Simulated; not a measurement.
Relaxation of SiH2(Me)2 (multiplicity 3). Method: B3LYP (VWN5)/def2-TZVP, unrestricted as run.

Input:
```yaml
crystal:
  periodic: [false, false, false]
  atoms:
    - { symbol: Si, position_ang: [0.0462, -0.5489, -0.4944] }
    - { symbol: C, position_ang: [1.4583, 0.5412, -0.0508] }
    - { symbol: C, position_ang: [-1.5195, -0.0834, 0.4651] }
    - { symbol: H, position_ang: [0.42, -1.9691, -0.1488] }
    - { symbol: H, position_ang: [-0.1993, -0.5279, -1.974] }
    - { symbol: H, position_ang: [1.2364, 1.6309, -0.2691] }
    - { symbol: H, position_ang: [2.3799, 0.357, -0.5731] }
    - { symbol: H, position_ang: [1.699, 0.5087, 1.0394] }
    - { symbol: H, position_ang: [-2.3329, -0.7423, 0.2401] }
    - { symbol: H, position_ang: [-1.8306, 0.9638, 0.1901] }
    - { symbol: H, position_ang: [-1.3576, -0.1302, 1.5755] }
basis:
  gaussian: { orbitals: def2-TZVP }
hamiltonian:
  xc: b3lyp5
magnetization:
  spin_polarized: true
  initial_magnetization: 2
relax:
  f_tol: 0.004
  max_steps: 150
  escape_saddle: false
```

Output:

```
[...]
mean field: 0.63 GiB planned
mean field -10077.45040944 eV, -370.3394718055 hartree, gradient 1.6e-5 eV, S^2 2.005397; 0 other end points of the search recorded, 0 dependent functions left out
the calculation of the forces begins
reference -10077.45070873 eV, -370.3394828045 hartree; 18, 16 occupied and 129, 131 virtual orbitals, 973 factors
relax step  59: F+E_penalty+E_count = -10077.45040944 eV  Δ(F+E_penalty+E_count) = -1.362e-5 eV  max|allowed force component| = 1.015e-2 eV/Å  Δτ_max = 0.0211 Å  (32 SCF iters, accepted)
these checks for a lower state are left out or cut short: starts, cluster_reference, orbital_swaps, neighbouring_geometries, increment
integrals: 0.05 GiB planned
973 factors; their error is unknown
mean field: 0.62 GiB planned
mean field -10077.45041729 eV, -370.3394720942 hartree, gradient 1.6e-5 eV, S^2 2.005395; 0 other end points of the search recorded, 0 dependent functions left out
the calculation of the forces begins
reference -10077.45071658 eV, -370.3394830929 hartree; 18, 16 occupied and 129, 131 virtual orbitals, 973 factors
relax step  60: F+E_penalty+E_count = -10077.45041729 eV  Δ(F+E_penalty+E_count) = -7.854e-6 eV  max|allowed force component| = 1.241e-2 eV/Å  Δτ_max = 0.0142 Å  (32 SCF iters, accepted)
these checks for a lower state are left out or cut short: starts, cluster_reference, orbital_swaps, neighbouring_geometries, increment
integrals: 0.05 GiB planned
973 factors; their error is unknown
mean field: 0.62 GiB planned
mean field evaluation 480: about -10077.4407 eV, gradient 4.8e-2 eV
mean field -10077.44957081 eV, -370.3394409865 hartree, gradient 1.3e-5 eV, S^2 2.005377; 0 other end points of the search recorded, 0 dependent functions left out
the calculation of the forces begins
reference -10077.44986973 eV, -370.3394519716 hartree; 18, 16 occupied and 129, 131 virtual orbitals, 973 factors
relax step  61: F+E_penalty+E_count = -10077.44957081 eV  Δ(F+E_penalty+E_count) = +8.465e-4 eV  max|allowed force component| = 6.183e-2 eV/Å  Δτ_max = 0.1076 Å  (31 SCF iters, rejected (line search))
these checks for a lower state are left out or cut short: starts, cluster_reference, orbital_swaps, neighbouring_geometries, increment
integrals: 0.05 GiB planned
973 factors; their error is unknown
mean field: 0.62 GiB planned
mean field -10077.45039490 eV, -370.3394712715 hartree, gradient 1.8e-5 eV, S^2 2.005393; 0 other end points of the search recorded, 0 dependent functions left out
the calculation of the forces begins
reference -10077.45069408 eV, -370.3394822662 hartree; 18, 16 occupied and 129, 131 virtual orbitals, 973 factors
relax step  62: F+E_penalty+E_count = -10077.45039490 eV  Δ(F+E_penalty+E_count) = +2.239e-5 eV  max|allowed force component| = 1.875e-2 eV/Å  Δτ_max = 0.0516 Å  (32 SCF iters, rejected (line search))
these checks for a lower state are left out or cut short: starts, cluster_reference, orbital_swaps, neighbouring_geometries, increment
integrals: 0.05 GiB planned
973 factors; their error is unknown
mean field: 0.62 GiB planned
mean field -10077.45041924 eV, -370.3394721657 hartree, gradient 1.6e-5 eV, S^2 2.005396; 0 other end points of the search recorded, 0 dependent functions left out
the calculation of the forces begins
reference -10077.45071847 eV, -370.3394831623 hartree; 18, 16 occupied and 129, 131 virtual orbitals, 973 factors
relax step  63: F+E_penalty+E_count = -10077.45041924 eV  Δ(F+E_penalty+E_count) = -1.948e-6 eV  max|allowed force component| = 1.326e-2 eV/Å  Δτ_max = 0.0251 Å  (32 SCF iters, accepted)
these checks for a lower state are left out or cut short: starts, cluster_reference, orbital_swaps, neighbouring_geometries, increment
integrals: 0.05 GiB planned
973 factors; their error is unknown
mean field: 0.62 GiB planned
mean field -10077.45042581 eV, -370.3394724072 hartree, gradient 1.3e-5 eV, S^2 2.005396; 0 other end points of the search recorded, 0 dependent functions left out
the calculation of the forces begins
reference -10077.45072507 eV, -370.3394834048 hartree; 18, 16 occupied and 129, 131 virtual orbitals, 973 factors
relax step  64: F+E_penalty+E_count = -10077.45042581 eV  Δ(F+E_penalty+E_count) = -6.570e-6 eV  max|allowed force component| = 7.415e-3 eV/Å  Δτ_max = 0.0032 Å  (26 SCF iters, accepted)
these checks for a lower state are left out or cut short: starts, cluster_reference, orbital_swaps, neighbouring_geometries, increment
integrals: 0.05 GiB planned
973 factors; their error is unknown
mean field: 0.62 GiB planned
mean field -10077.45042637 eV, -370.3394724278 hartree, gradient 2.3e-5 eV, S^2 2.005396; 0 other end points of the search recorded, 0 dependent functions left out
the calculation of the forces begins
reference -10077.45072563 eV, -370.3394834256 hartree; 18, 16 occupied and 129, 131 virtual orbitals, 973 factors
relax step  65: F+E_penalty+E_count = -10077.45042637 eV  Δ(F+E_penalty+E_count) = -5.594e-7 eV  max|allowed force component| = 6.581e-3 eV/Å  Δτ_max = 0.0006 Å  (23 SCF iters, accepted)
these checks for a lower state are left out or cut short: starts, cluster_reference, orbital_swaps, neighbouring_geometries, increment
integrals: 0.05 GiB planned
973 factors; their error is unknown
mean field: 0.62 GiB planned
mean field evaluation 512: about -10077.4411 eV, gradient 2.4e-1 eV
mean field -10077.45042717 eV, -370.3394724574 hartree, gradient 2.4e-5 eV, S^2 2.005397; 0 other end points of the search recorded, 0 dependent functions left out
the calculation of the forces begins
reference -10077.45072645 eV, -370.3394834555 hartree; 18, 16 occupied and 129, 131 virtual orbitals, 973 factors
relax step  66: F+E_penalty+E_count = -10077.45042717 eV  Δ(F+E_penalty+E_count) = -8.072e-7 eV  max|allowed force component| = 5.276e-3 eV/Å  Δτ_max = 0.0006 Å  (22 SCF iters, accepted)
these checks for a lower state are left out or cut short: starts, cluster_reference, orbital_swaps, neighbouring_geometries, increment
integrals: 0.05 GiB planned
973 factors; their error is unknown
mean field: 0.62 GiB planned
mean field -10077.45042779 eV, -370.3394724801 hartree, gradient 2.1e-5 eV, S^2 2.005397; 0 other end points of the search recorded, 0 dependent functions left out
the calculation of the forces begins
reference -10077.45072707 eV, -370.3394834783 hartree; 18, 16 occupied and 129, 131 virtual orbitals, 973 factors
relax step  67: F+E_penalty+E_count = -10077.45042779 eV  Δ(F+E_penalty+E_count) = -6.173e-7 eV  max|allowed force component| = 4.882e-3 eV/Å  Δτ_max = 0.0024 Å  (24 SCF iters, accepted)
these checks for a lower state are left out or cut short: starts, cluster_reference, orbital_swaps, neighbouring_geometries, increment
integrals: 0.05 GiB planned
973 factors; their error is unknown
mean field: 0.62 GiB planned
mean field -10077.45042855 eV, -370.3394725082 hartree, gradient 1.1e-5 eV, S^2 2.005397; 0 other end points of the search recorded, 0 dependent functions left out
the calculation of the forces begins
reference -10077.45072783 eV, -370.3394835063 hartree; 18, 16 occupied and 129, 131 virtual orbitals, 973 factors
relax step  68: F+E_penalty+E_count = -10077.45042855 eV  Δ(F+E_penalty+E_count) = -7.632e-7 eV  max|allowed force component| = 2.908e-3 eV/Å  Δτ_max = 0.0027 Å  (26 SCF iters, accepted)
integrals: 0.05 GiB planned
973 factors; their error is unknown
mean field: 0.62 GiB planned
mean field evaluation 544: about -10077.4504 eV, gradient 2.6e-4 eV
mean field -10077.45042855 eV, -370.3394725082 hartree, gradient 1.3e-5 eV, S^2 2.005397; 1 other end points of the search recorded, 0 dependent functions left out
the calculation of the forces begins
reference -10077.45072783 eV, -370.3394835063 hartree; 18, 16 occupied and 129, 131 virtual orbitals, 973 factors
Total energy: -10077.45072783 eV, -370.3394835063 hartree
Atom 0 at     1.566972    -1.092750    -1.399260 Å, force     0.001970    -0.001017     0.000359 eV/Å
Atom 1 at     1.621315     0.315134    -0.149614 Å, force    -0.001169     0.000281    -0.001043 eV/Å
Atom 2 at    -2.461103     0.526815     1.134382 Å, force     0.000094    -0.001654    -0.002010 eV/Å
Atom 3 at     1.122445    -2.367078    -0.771871 Å, force    -0.000440     0.000611    -0.000286 eV/Å
Atom 4 at     0.675277    -0.774659    -2.547573 Å, force    -0.000345     0.000443     0.000686 eV/Å
Atom 5 at     0.624205     0.495507     0.264338 Å, force     0.000365     0.000218     0.000144 eV/Å
Atom 6 at     1.967441     1.238763    -0.616833 Å, force    -0.000181    -0.000218     0.000161 eV/Å
Atom 7 at     2.294294     0.078362     0.676343 Å, force    -0.000072    -0.000326    -0.000152 eV/Å
Atom 8 at    -2.558697    -0.440105     0.664543 Å, force     0.000065     0.002908     0.001845 eV/Å
Atom 9 at    -2.648357     1.424566     0.565120 Å, force    -0.000093    -0.000751     0.000383 eV/Å
Atom 10 at    -2.203893     0.595244     2.180426 Å, force    -0.000193    -0.000494    -0.000087 eV/Å
Dipole moment:    -0.011454     0.143050     0.131230 e Å
```

Vibrations at the relaxed geometry, end of the output:

```
Atom 3 at     1.122445    -2.367078    -0.771871 Å, force    -0.000422     0.000606    -0.000279 eV/Å
Atom 4 at     0.675277    -0.774659    -2.547573 Å, force    -0.000345     0.000514     0.000714 eV/Å
Atom 5 at     0.624205     0.495508     0.264338 Å, force     0.000404     0.000254     0.000109 eV/Å
Atom 6 at     1.967442     1.238763    -0.616834 Å, force    -0.000167    -0.000236     0.000187 eV/Å
Atom 7 at     2.294294     0.078362     0.676343 Å, force    -0.000051    -0.000341    -0.000169 eV/Å
Atom 8 at    -2.558697    -0.440105     0.664543 Å, force     0.000156     0.002863     0.001885 eV/Å
Atom 9 at    -2.648357     1.424566     0.565120 Å, force    -0.000074    -0.000750     0.000385 eV/Å
Atom 10 at    -2.203893     0.595244     2.180426 Å, force    -0.000206    -0.000522    -0.000095 eV/Å
Dipole moment:    -0.011436     0.143047     0.131224 e Å
Vibrations: 13.33 16.91 33.48 35.21 72.21 75.90 186.03 528.65 547.16 571.73 683.26 847.65 887.89 936.99 1281.69 1407.83 1408.24 1454.76 1457.29 2174.07 2197.63 3017.23 3087.28 3108.71 3109.31 3284.89 3285.07 cm⁻¹, zero-point energy 2.213764 eV
```

Outcome: it ends as a complex of CH5Si + CH3 (closest contact C3···H6 3.2 Å), SMILES C[SiH2].[CH3]; very flat minimum (lowest mode 13 cm⁻¹; its symmetry is not resolved). Which piece holds the spin is not read from the run. Distances between the pieces and their soft modes are only loosely converged. At this level the state lies 87.2 kcal/mol above the end found at multiplicity 1. <S²> = 2.01. Bonds are judged by distance (1.2 times the sum of covalent radii, 1.32 for bridging hydrogen, 1.5 where pieces are held stiffly; atoms across a flat four-ring of two O, N, S or halogen bridges, and doubly bridged s-block atoms, are not joined). Atom labels in these lines count from 1, the log counts from 0.
